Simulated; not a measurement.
Gas-phase electronic energies from the program, PBE0-D4/def2-TZVP geometries. CCSD(T)/CBS adds triple-zeta CCSD(T) − MP2 to the extrapolated MP2 energy (def2 sets, frozen cores). DFT in def2-TZVPP. B3LYP here is the variant with VWN-RPA as its local correlation; programs differ in this. One conformer a species, not always the lowest.

Consider the redistribution: `C[SiH2][SiH](C)F` + `BCB(C)O` → `C[SiH2][SiH](O)F` + `BCB(C)C`.

```
             level  ΔE (kJ/mol)  difference from CCSD(T)/CBS
         r2SCAN-D4         34.3                          3.7
           ωB97X-V         32.5                          1.9
           ωB97M-V         33.3                          2.7
            B2PLYP         32.6                          2.0
               PBE         39.9                          9.3
              PBE0         37.2                          6.6
             B3LYP         34.1                          3.5
    MP2/def2-TZVPP         30.7                          0.1
SCS-MP2/def2-TZVPP         30.2                         -0.4
   CCSD/def2-TZVPP         31.8                          1.2
     HF/def2-QZVPP         25.8                         -4.8
    MP2/def2-QZVPP         28.7                         -1.9
SCS-MP2/def2-QZVPP         28.4                         -2.2
      HF/CBS(def2)         25.7                         -4.9
     MP2/CBS(def2)         27.9                         -2.7
    CCSD/CBS(def2)         29.0                         -1.6
       CCSD(T)/CBS         30.6                            0
```

Largest T1 diagnostic among the species: 0.012.

In def2-TZVPP, CCSD(T) changes the Hartree–Fock value by +6.4 kJ/mol (the triples alone add +1.6 kJ/mol) and MP2 changes it by +3.8 kJ/mol.

CCSD(T)/CBS has its own doubt, a few kJ/mol and more with outer-core shells, so smaller differences from it don't rank the levels.

Wall times of runs on species here (12 to 15 atoms): PBE0-D4/def2-TZVPP single point (4 runs), 1.9 to 6 s each; wB97X-V/def2-TZVPP single point (4 runs), 4.5 to 15 s each; B97M-V/def2-TZVPP single point (3 runs), 4.7 to 17 s each; MP2/def2-QZVPP single point (4 runs), 14 to 42 s each; PBE0-D4/def2-TZVP relaxation (4 runs), 13 s to 1.8 min each; CCSD(T)/def2-TZVPP single point (4 runs), 3 to 15 min each. They ran on 4 threads of various AMD EPYC and Arm Neoverse processors. The hosts were shared with other jobs. The program was a development build.
